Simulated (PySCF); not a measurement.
C₈H₁₀F₄.
Atom-mapped SMILES: `[F:1][C@@H:2]1[CH2:3][CH2:4][C@H:5]2[CH2:6][C@H:7]2[C@@H:8]1[C:9]([F:10])([F:11])[F:12]` (hydrogens: H13 on C2; H14, H15 on C3; H16, H17 on C4; H18 on C5; H19, H20 on C6; H21 on C7; H22 on C8)

Method: PBE0-D3(BJ)/def2-SVP geometry optimisation, gas phase (PySCF 2.14.0); density fitting, grid level 1; the optimiser is geomeTRIC in internal coordinates, started from a GFN2-xTB structure with every atom displaced at random (about 0.01 Å).

Step 0: E = -19292.5601 eV
```
atom  x, y, z in Å  |  force x, y, z in eV/Å
F1     -0.1015    1.5227   -1.5093   -0.035   0.018  -0.251
C2     -0.2707    1.3972   -0.1505   -0.075   0.470   0.241
C3      1.0948    1.3309    0.4891    0.720  -0.518  -0.094
C4      1.9841    0.2385   -0.1767   -2.638  -0.172   0.581
C5      1.2198   -1.0908   -0.2743    0.540   1.112   0.820
C6      0.5974   -1.7195    0.9367    0.086  -0.102  -0.481
C7     -0.2626   -1.1462   -0.1380   -0.683   0.298  -0.191
C8     -1.0437    0.1282    0.1540   -0.661  -0.135  -0.421
C9     -2.3788    0.1084   -0.5786   -0.651  -0.374  -0.679
F10    -3.1740   -0.8912   -0.1401    0.452   0.181   0.084
F11    -3.0837    1.2362   -0.4148    0.359   0.024   0.131
F12    -2.2504   -0.0821   -1.9058    0.124   0.108   0.535
H13    -0.8544    2.2944    0.1832    0.327  -0.507  -0.048
H14     0.9776    1.1513    1.5716    0.027   0.030  -0.040
H15     1.6129    2.2817    0.3713    0.041   0.444   0.063
H16     2.2011    0.5777   -1.1734    0.325   0.229  -0.793
H17     2.8894    0.1179    0.3773    1.023  -0.134   0.518
H18     1.6572   -1.7487   -0.9846    0.377  -0.899  -0.777
H19     0.6506   -1.2097    1.8838    0.018   0.472   0.503
H20     0.6231   -2.7896    1.0465    0.088  -0.645  -0.036
H21    -0.8132   -1.8387   -0.7867    0.233  -0.053   0.098
H22    -1.3295    0.1413    1.2117    0.004   0.152   0.235
```

Step 1: E = -19292.6794 eV
```
atom  x, y, z in Å  |  force x, y, z in eV/Å
F1     -0.0620    1.5255   -1.5743   -0.042   0.022  -0.061
C2     -0.2551    1.3923   -0.2160    0.033  -0.131   0.068
C3      1.0971    1.3452    0.4704   -0.106  -0.002  -0.004
C4      1.9644    0.2400   -0.1211    0.291   0.116   0.116
C5      1.2562   -1.0870   -0.2486    0.144  -0.150  -0.139
C6      0.5635   -1.7400    0.9049   -0.053  -0.021   0.111
C7     -0.2495   -1.1537   -0.2147   -0.033   0.005   0.014
C8     -1.0378    0.1149    0.0718   -0.118   0.079   0.008
C9     -2.4269    0.1025   -0.5524    0.352   0.211   0.676
F10    -3.1440   -0.8764    0.0150   -0.141  -0.106  -0.208
F11    -3.0455    1.2588   -0.2671   -0.162  -0.028  -0.181
F12    -2.4601   -0.0694   -1.8625    0.065  -0.059  -0.174
H13    -0.8358    2.2611    0.1258   -0.071   0.060  -0.014
H14     0.9323    1.1972    1.5521    0.003   0.007  -0.040
H15     1.5948    2.3210    0.3623    0.016  -0.025  -0.014
H16     2.2870    0.5663   -1.1262   -0.023  -0.084   0.121
H17     2.8779    0.1302    0.4987   -0.128  -0.020  -0.215
H18     1.7508   -1.7809   -0.9446   -0.146   0.128   0.078
H19     0.5318   -1.2086    1.8640    0.027  -0.031  -0.052
H20     0.6172   -2.8272    1.0053    0.018   0.012  -0.025
H21    -0.7309   -1.8563   -0.8993    0.012  -0.001  -0.032
H22    -1.2798    0.1544    1.1486    0.063   0.015  -0.033
```

Step 2: E = -19292.7128 eV
```
atom  x, y, z in Å  |  force x, y, z in eV/Å
F1     -0.0928    1.5255   -1.5532    0.011   0.033  -0.019
C2     -0.2619    1.3977   -0.1900    0.031  -0.018  -0.015
C3      1.1029    1.3476    0.4721   -0.011  -0.008  -0.042
C4      1.9618    0.2383   -0.1320    0.002   0.036   0.057
C5      1.2442   -1.0864   -0.2470    0.043  -0.018  -0.021
C6      0.5681   -1.7431    0.9163   -0.027   0.005  -0.001
C7     -0.2601   -1.1451   -0.1870   -0.011  -0.042   0.029
C8     -1.0431    0.1253    0.1083   -0.203   0.009   0.133
C9     -2.4102    0.1034   -0.5507   -0.062   0.052   0.037
F10    -3.1521   -0.8989   -0.0582    0.027   0.049   0.094
F11    -3.0797    1.2449   -0.3257    0.085  -0.122   0.078
F12    -2.3594   -0.0693   -1.8635    0.123  -0.020  -0.301
H13    -0.8422    2.2705    0.1508    0.011   0.006   0.016
H14     0.9580    1.2051    1.5561   -0.001  -0.003   0.001
H15     1.6033    2.3198    0.3492    0.001   0.000  -0.003
H16     2.2621    0.5547   -1.1428   -0.010  -0.004  -0.001
H17     2.8892    0.1196    0.4537   -0.018   0.014  -0.034
H18     1.7113   -1.7749   -0.9588   -0.040   0.013  -0.011
H19     0.5609   -1.2197    1.8784    0.013   0.006  -0.008
H20     0.6208   -2.8309    1.0057    0.000   0.001  -0.015
H21    -0.7508   -1.8403   -0.8734    0.013   0.003   0.008
H22    -1.2847    0.1659    1.1838    0.023   0.008   0.017
```

Q: Estimate the geometry and energy of step 3. (The exact step hangs on the optimiser's Hessian estimate; all steps are aligned on step 2, rigid shifts and turns removed.)

A: E = -19292.7194 eV, largest force 0.079 eV/Å
```
atom  x, y, z in Å  |  force x, y, z in eV/Å
F1     -0.1074    1.5307   -1.5375    0.011   0.022   0.008
C2     -0.2673    1.3994   -0.1727    0.032   0.033  -0.027
C3      1.1034    1.3480    0.4737    0.024  -0.006  -0.019
C4      1.9530    0.2387   -0.1419   -0.075  -0.026   0.002
C5      1.2324   -1.0863   -0.2468    0.019   0.026   0.016
C6      0.5704   -1.7446    0.9249    0.000   0.012  -0.042
C7     -0.2701   -1.1435   -0.1666    0.031  -0.016   0.054
C8     -1.0506    0.1284    0.1307   -0.006  -0.029   0.065
C9     -2.3938    0.1003   -0.5633   -0.057   0.031  -0.044
F10    -3.1451   -0.9049   -0.0915    0.019   0.031  -0.038
F11    -3.0753    1.2346   -0.3537    0.031  -0.062  -0.024
F12    -2.2840   -0.0699   -1.8798   -0.073  -0.007   0.028
H13    -0.8436    2.2746    0.1712    0.022  -0.019   0.023
H14     0.9732    1.2065    1.5594   -0.004  -0.004   0.012
H15     1.6040    2.3189    0.3422   -0.004   0.007   0.005
H16     2.2344    0.5523   -1.1578   -0.005   0.018  -0.035
H17     2.8908    0.1192    0.4218    0.037   0.012   0.035
H18     1.6804   -1.7721   -0.9706    0.018  -0.026  -0.032
H19     0.5807   -1.2234    1.8876    0.003   0.013   0.007
H20     0.6226   -2.8326    1.0089   -0.003  -0.003  -0.003
H21    -0.7660   -1.8360   -0.8514    0.006  -0.011   0.023
H22    -1.2963    0.1714    1.2053   -0.028   0.002  -0.015
```

The energy changes by -0.0066 eV. The first-order estimate −F·Δx gives -0.0153 eV and the mean of the old and new forces, exact on a quadratic surface, -0.0067 eV. The step makes an angle of 76° with the force vector and moves no atom by more than 0.077 Å.

What follows is the cost of the whole optimisation. Time: 6.5 min wall; peak memory 0.95 GiB. Hardware: an Intel Xeon Platinum 8488C with one thread, no GPU, shared host with 192 logical CPUs at a one-minute load of 137.
